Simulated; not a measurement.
# Molecular dynamics of BCl3H5NO

input.yaml

```yaml
crystal:
  periodic: [false, false, false]
  atoms:
    - { symbol: B, position_ang: [0.166838, -1.299028, -0.750403] }
    - { symbol: Cl, position_ang: [1.907767, -1.132499, -0.061875] }
    - { symbol: Cl, position_ang: [0.143903, -2.237602, -2.324115] }
    - { symbol: Cl, position_ang: [-0.976837, -1.974768, 0.546767] }
    - { symbol: H, position_ang: [-0.271348, 0.760552, -0.06129] }
    - { symbol: O, position_ang: [-0.32104, 0.092603, -1.027884] }
    - { symbol: H, position_ang: [0.753536, 1.143783, 1.444067] }
    - { symbol: "N", position_ang: [-0.195894, 1.271236, 1.126229] }
    - { symbol: H, position_ang: [0.044343, 0.445606, -1.82928] }
    - { symbol: H, position_ang: [-0.461823, 2.236326, 1.233626] }
    - { symbol: H, position_ang: [-0.789343, 0.693789, 1.704061] }
basis:
  gaussian: { orbitals: def2-SVP }
hamiltonian:
  xc: hf
md:
  timestep: 0.5
  n_steps: 200
  ensemble: nve
  temperature: 100.0
  initial_velocities: maxwell_boltzmann
  seed: 4984
```

Launched with:

```bash
$ dft run input.yaml --threads 2 --pin off --max-ram 3072MiB --backend cpu --events-out ev --progress --plain --runs-dir out
```

It starts at the highest image of a converged band. Of that band: The profile has 2 maxima (images 1, 3) with wells between them (image 2): this band takes more than one step, which may be the mechanism or a detour left from its start path. A vibrational analysis at the climbing image gives one clearly imaginary mode, 1108i cm⁻¹: a first-order saddle point.

Output, in part (one step line in 3, the closing report, with atoms numbered from 0):

```
md step     0: t =     0.00 fs  T =   100.0 K  F+E_penalty+E_count = -41769.72708882 eV  E_kin = 0.116334 eV  conserved = -41769.61075482 eV  (35 SCF iters)
md step     3: t =     1.50 fs  T =    83.8 K  F+E_penalty+E_count = -41769.70778428 eV  E_kin = 0.097472 eV  conserved = -41769.61031271 eV  (36 SCF iters)
md step     6: t =     3.00 fs  T =    71.1 K  F+E_penalty+E_count = -41769.69300899 eV  E_kin = 0.082727 eV  conserved = -41769.61028152 eV  (36 SCF iters)
md step     9: t =     4.50 fs  T =    69.5 K  F+E_penalty+E_count = -41769.69130110 eV  E_kin = 0.080845 eV  conserved = -41769.61045640 eV  (36 SCF iters)
md step    12: t =     6.00 fs  T =    67.5 K  F+E_penalty+E_count = -41769.68864682 eV  E_kin = 0.078526 eV  conserved = -41769.61012115 eV  (37 SCF iters)
md step    15: t =     7.50 fs  T =    90.8 K  F+E_penalty+E_count = -41769.71609772 eV  E_kin = 0.105634 eV  conserved = -41769.61046404 eV  (36 SCF iters)
md step    18: t =     9.00 fs  T =   108.0 K  F+E_penalty+E_count = -41769.73636221 eV  E_kin = 0.125643 eV  conserved = -41769.61071918 eV  (36 SCF iters)
md step    21: t =    10.50 fs  T =    94.9 K  F+E_penalty+E_count = -41769.72077883 eV  E_kin = 0.110379 eV  conserved = -41769.61039958 eV  (35 SCF iters)
md step    24: t =    12.00 fs  T =    79.4 K  F+E_penalty+E_count = -41769.70279671 eV  E_kin = 0.092360 eV  conserved = -41769.61043714 eV  (36 SCF iters)
md step    27: t =    13.50 fs  T =    65.8 K  F+E_penalty+E_count = -41769.68691905 eV  E_kin = 0.076605 eV  conserved = -41769.61031442 eV  (36 SCF iters)
md step    30: t =    15.00 fs  T =    66.7 K  F+E_penalty+E_count = -41769.68782591 eV  E_kin = 0.077576 eV  conserved = -41769.61025015 eV  (36 SCF iters)
md step    33: t =    16.50 fs  T =    84.8 K  F+E_penalty+E_count = -41769.70927844 eV  E_kin = 0.098693 eV  conserved = -41769.61058576 eV  (36 SCF iters)
md step    36: t =    18.00 fs  T =    89.7 K  F+E_penalty+E_count = -41769.71485325 eV  E_kin = 0.104340 eV  conserved = -41769.61051362 eV  (36 SCF iters)
md step    39: t =    19.50 fs  T =    84.0 K  F+E_penalty+E_count = -41769.70815644 eV  E_kin = 0.097767 eV  conserved = -41769.61038896 eV  (36 SCF iters)
md step    42: t =    21.00 fs  T =    80.4 K  F+E_penalty+E_count = -41769.70399414 eV  E_kin = 0.093516 eV  conserved = -41769.61047807 eV  (37 SCF iters)
md step    45: t =    22.50 fs  T =    71.6 K  F+E_penalty+E_count = -41769.69380362 eV  E_kin = 0.083349 eV  conserved = -41769.61045497 eV  (36 SCF iters)
md step    48: t =    24.00 fs  T =    61.7 K  F+E_penalty+E_count = -41769.68205054 eV  E_kin = 0.071730 eV  conserved = -41769.61032055 eV  (36 SCF iters)
md step    51: t =    25.50 fs  T =    65.2 K  F+E_penalty+E_count = -41769.68612558 eV  E_kin = 0.075800 eV  conserved = -41769.61032509 eV  (36 SCF iters)
md step    54: t =    27.00 fs  T =    81.9 K  F+E_penalty+E_count = -41769.70582342 eV  E_kin = 0.095316 eV  conserved = -41769.61050789 eV  (36 SCF iters)
md step    57: t =    28.50 fs  T =    91.6 K  F+E_penalty+E_count = -41769.71720239 eV  E_kin = 0.106565 eV  conserved = -41769.61063717 eV  (36 SCF iters)
md step    60: t =    30.00 fs  T =    80.0 K  F+E_penalty+E_count = -41769.70353392 eV  E_kin = 0.093022 eV  conserved = -41769.61051187 eV  (36 SCF iters)
md step    63: t =    31.50 fs  T =    60.2 K  F+E_penalty+E_count = -41769.68029988 eV  E_kin = 0.070012 eV  conserved = -41769.61028793 eV  (27 SCF iters)
md step    66: t =    33.00 fs  T =    57.9 K  F+E_penalty+E_count = -41769.67754241 eV  E_kin = 0.067331 eV  conserved = -41769.61021164 eV  (36 SCF iters)
md step    69: t =    34.50 fs  T =    78.0 K  F+E_penalty+E_count = -41769.70128969 eV  E_kin = 0.090690 eV  conserved = -41769.61059959 eV  (37 SCF iters)
md step    72: t =    36.00 fs  T =    85.2 K  F+E_penalty+E_count = -41769.70966547 eV  E_kin = 0.099126 eV  conserved = -41769.61053922 eV  (37 SCF iters)
md step    75: t =    37.50 fs  T =    86.0 K  F+E_penalty+E_count = -41769.71029606 eV  E_kin = 0.100014 eV  conserved = -41769.61028235 eV  (36 SCF iters)
md step    78: t =    39.00 fs  T =    98.9 K  F+E_penalty+E_count = -41769.72580265 eV  E_kin = 0.115038 eV  conserved = -41769.61076431 eV  (36 SCF iters)
md step    81: t =    40.50 fs  T =    83.8 K  F+E_penalty+E_count = -41769.70805861 eV  E_kin = 0.097528 eV  conserved = -41769.61053088 eV  (37 SCF iters)
md step    84: t =    42.00 fs  T =    61.6 K  F+E_penalty+E_count = -41769.68172296 eV  E_kin = 0.071634 eV  conserved = -41769.61008917 eV  (27 SCF iters)
md step    87: t =    43.50 fs  T =    72.8 K  F+E_penalty+E_count = -41769.69508932 eV  E_kin = 0.084656 eV  conserved = -41769.61043328 eV  (27 SCF iters)
md step    90: t =    45.00 fs  T =    90.4 K  F+E_penalty+E_count = -41769.71563722 eV  E_kin = 0.105137 eV  conserved = -41769.61049997 eV  (37 SCF iters)
md step    93: t =    46.50 fs  T =   101.1 K  F+E_penalty+E_count = -41769.72820669 eV  E_kin = 0.117640 eV  conserved = -41769.61056659 eV  (37 SCF iters)
md step    96: t =    48.00 fs  T =   100.4 K  F+E_penalty+E_count = -41769.72730551 eV  E_kin = 0.116748 eV  conserved = -41769.61055728 eV  (37 SCF iters)
md step    99: t =    49.50 fs  T =    90.4 K  F+E_penalty+E_count = -41769.71551043 eV  E_kin = 0.105119 eV  conserved = -41769.61039109 eV  (37 SCF iters)
md step   102: t =    51.00 fs  T =    86.6 K  F+E_penalty+E_count = -41769.71121537 eV  E_kin = 0.100728 eV  conserved = -41769.61048758 eV  (37 SCF iters)
md step   105: t =    52.50 fs  T =    80.2 K  F+E_penalty+E_count = -41769.70375080 eV  E_kin = 0.093291 eV  conserved = -41769.61045967 eV  (36 SCF iters)
md step   108: t =    54.00 fs  T =    78.0 K  F+E_penalty+E_count = -41769.70082744 eV  E_kin = 0.090738 eV  conserved = -41769.61008916 eV  (26 SCF iters)
md step   111: t =    55.50 fs  T =   107.5 K  F+E_penalty+E_count = -41769.73571348 eV  E_kin = 0.125046 eV  conserved = -41769.61066732 eV  (36 SCF iters)
md step   114: t =    57.00 fs  T =   115.5 K  F+E_penalty+E_count = -41769.74523038 eV  E_kin = 0.134408 eV  conserved = -41769.61082273 eV  (36 SCF iters)
md step   117: t =    58.50 fs  T =    90.9 K  F+E_penalty+E_count = -41769.71587821 eV  E_kin = 0.105757 eV  conserved = -41769.61012143 eV  (27 SCF iters)
md step   120: t =    60.00 fs  T =    93.5 K  F+E_penalty+E_count = -41769.71928953 eV  E_kin = 0.108748 eV  conserved = -41769.61054144 eV  (36 SCF iters)
md step   123: t =    61.50 fs  T =    92.9 K  F+E_penalty+E_count = -41769.71862426 eV  E_kin = 0.108052 eV  conserved = -41769.61057230 eV  (36 SCF iters)
md step   126: t =    63.00 fs  T =    84.0 K  F+E_penalty+E_count = -41769.70786511 eV  E_kin = 0.097685 eV  conserved = -41769.61018051 eV  (36 SCF iters)
md step   129: t =    64.50 fs  T =    98.1 K  F+E_penalty+E_count = -41769.72465287 eV  E_kin = 0.114094 eV  conserved = -41769.61055901 eV  (36 SCF iters)
md step   132: t =    66.00 fs  T =   105.0 K  F+E_penalty+E_count = -41769.73262424 eV  E_kin = 0.122098 eV  conserved = -41769.61052574 eV  (36 SCF iters)
md step   135: t =    67.50 fs  T =   100.7 K  F+E_penalty+E_count = -41769.72770726 eV  E_kin = 0.117164 eV  conserved = -41769.61054368 eV  (36 SCF iters)
md step   138: t =    69.00 fs  T =    85.5 K  F+E_penalty+E_count = -41769.70999457 eV  E_kin = 0.099454 eV  conserved = -41769.61054101 eV  (36 SCF iters)
md step   141: t =    70.50 fs  T =    66.8 K  F+E_penalty+E_count = -41769.68788561 eV  E_kin = 0.077727 eV  conserved = -41769.61015827 eV  (26 SCF iters)
md step   144: t =    72.00 fs  T =    78.0 K  F+E_penalty+E_count = -41769.70120148 eV  E_kin = 0.090764 eV  conserved = -41769.61043718 eV  (37 SCF iters)
md step   147: t =    73.50 fs  T =    93.1 K  F+E_penalty+E_count = -41769.71896934 eV  E_kin = 0.108287 eV  conserved = -41769.61068217 eV  (36 SCF iters)
md step   150: t =    75.00 fs  T =    86.6 K  F+E_penalty+E_count = -41769.71112507 eV  E_kin = 0.100744 eV  conserved = -41769.61038073 eV  (36 SCF iters)
md step   153: t =    76.50 fs  T =    84.9 K  F+E_penalty+E_count = -41769.70910466 eV  E_kin = 0.098738 eV  conserved = -41769.61036677 eV  (36 SCF iters)
md step   156: t =    78.00 fs  T =    89.3 K  F+E_penalty+E_count = -41769.71452905 eV  E_kin = 0.103843 eV  conserved = -41769.61068599 eV  (36 SCF iters)
md step   159: t =    79.50 fs  T =    72.2 K  F+E_penalty+E_count = -41769.69440732 eV  E_kin = 0.083950 eV  conserved = -41769.61045769 eV  (37 SCF iters)
md step   162: t =    81.00 fs  T =    58.1 K  F+E_penalty+E_count = -41769.67775337 eV  E_kin = 0.067644 eV  conserved = -41769.61010927 eV  (26 SCF iters)
md step   165: t =    82.50 fs  T =    78.7 K  F+E_penalty+E_count = -41769.70209623 eV  E_kin = 0.091556 eV  conserved = -41769.61054071 eV  (36 SCF iters)
md step   168: t =    84.00 fs  T =    94.8 K  F+E_penalty+E_count = -41769.72098249 eV  E_kin = 0.110318 eV  conserved = -41769.61066475 eV  (37 SCF iters)
md step   171: t =    85.50 fs  T =    90.3 K  F+E_penalty+E_count = -41769.71551020 eV  E_kin = 0.105083 eV  conserved = -41769.61042728 eV  (36 SCF iters)
md step   174: t =    87.00 fs  T =    84.6 K  F+E_penalty+E_count = -41769.70889089 eV  E_kin = 0.098403 eV  conserved = -41769.61048811 eV  (36 SCF iters)
md step   177: t =    88.50 fs  T =    76.8 K  F+E_penalty+E_count = -41769.69972610 eV  E_kin = 0.089355 eV  conserved = -41769.61037118 eV  (37 SCF iters)
md step   180: t =    90.00 fs  T =    76.5 K  F+E_penalty+E_count = -41769.69941516 eV  E_kin = 0.089004 eV  conserved = -41769.61041147 eV  (35 SCF iters)
md step   183: t =    91.50 fs  T =    80.0 K  F+E_penalty+E_count = -41769.70359555 eV  E_kin = 0.093037 eV  conserved = -41769.61055806 eV  (37 SCF iters)
md step   186: t =    93.00 fs  T =    78.8 K  F+E_penalty+E_count = -41769.70194324 eV  E_kin = 0.091679 eV  conserved = -41769.61026379 eV  (36 SCF iters)
md step   189: t =    94.50 fs  T =    95.1 K  F+E_penalty+E_count = -41769.72114927 eV  E_kin = 0.110601 eV  conserved = -41769.61054817 eV  (35 SCF iters)
md step   192: t =    96.00 fs  T =   101.1 K  F+E_penalty+E_count = -41769.72839561 eV  E_kin = 0.117579 eV  conserved = -41769.61081643 eV  (36 SCF iters)
md step   195: t =    97.50 fs  T =    73.2 K  F+E_penalty+E_count = -41769.69540380 eV  E_kin = 0.085175 eV  conserved = -41769.61022921 eV  (36 SCF iters)
md step   198: t =    99.00 fs  T =    66.2 K  F+E_penalty+E_count = -41769.68712242 eV  E_kin = 0.076957 eV  conserved = -41769.61016587 eV  (26 SCF iters)
md step   200: t =   100.00 fs  T =    80.5 K  F+E_penalty+E_count = -41769.70422049 eV  E_kin = 0.093634 eV  conserved = -41769.61058685 eV  (35 SCF iters)
Total energy: -41769.70422049 eV, -1535.0083175807 hartree
Atom 0 at     0.209793    -1.344472    -0.754522 Å, force     0.158448    -0.075344     0.029379 eV/Å
Atom 1 at     1.954576    -1.160104    -0.135072 Å, force     0.008871    -0.098643     0.096684 eV/Å
Atom 2 at     0.110420    -2.299931    -2.296910 Å, force     0.082801     0.193929    -0.295987 eV/Å
Atom 3 at    -0.962716    -1.963139     0.492432 Å, force    -0.117305     0.022198     0.396691 eV/Å
Atom 4 at    -0.344529     0.646655    -0.155139 Å, force     0.130234    -0.185917    -0.628882 eV/Å
Atom 5 at    -0.229394     0.124643    -1.031826 Å, force    -0.493291     0.010890     0.770572 eV/Å
Atom 6 at     0.472091     1.122582     1.788784 Å, force    -0.158680     0.085950     0.134390 eV/Å
Atom 7 at    -0.377196     1.421457     1.332930 Å, force    -0.294463     0.359650    -0.296237 eV/Å
Atom 8 at     0.377928     0.556131    -1.614557 Å, force     0.163235     0.241305    -0.140286 eV/Å
Atom 9 at    -0.423630     2.427952     1.334266 Å, force     0.478628     0.064612    -0.164428 eV/Å
Atom 10 at    -1.167682     1.171978     1.900650 Å, force     0.041522    -0.618629     0.098105 eV/Å
Dipole moment:    -0.186698     1.637864     0.498357 e Å
```

The run went to its last step. The conserved energy stayed within 0.065 meV per atom of its start (net change 0.015 meV per atom), so the integration is sound. A run of 0.1 ps of so small a system gives no equilibrium averages. The orbitals stay closed-shell, which can raise the energy where a bond breaks towards radicals; this wasn't checked here.

Between its relaxed ends the band would form Cl2–H7, H5–N8 and break B1–Cl2, H5–O6, H7–N8. These pairs go: Cl2–H7 2.96 → 3.33 Å, H5–N8 1.29 → 1.68 Å, B1–Cl2 1.88 → 1.86 Å, H5–O6 1.18 → 1.03 Å, H7–N8 1.01 → 1.01 Å. In the last frame they stand as before the step (other bonds may differ from the relaxed reactants and products). It ends as BCl3H2O + H3N. Pairs count as bonded within 1.25 times the sum of covalent radii (0.12 Å more for H–H).

Last frame:

```xyz
11
Properties=species:S:1:pos:R:3
B 0.210 -1.345 -0.754
Cl 1.955 -1.160 -0.135
Cl 0.110 -2.300 -2.297
Cl -0.963 -1.963 0.492
H -0.344 0.647 -0.155
O -0.229 0.125 -1.032
H 0.472 1.123 1.789
N -0.377 1.421 1.333
H 0.378 0.556 -1.615
H -0.424 2.428 1.334
H -1.168 1.172 1.901
```

The run took 5.8 min on 2 threads of AMD EPYC 7B13 (Zen 3) (shared host), peak memory 0.31 GiB.
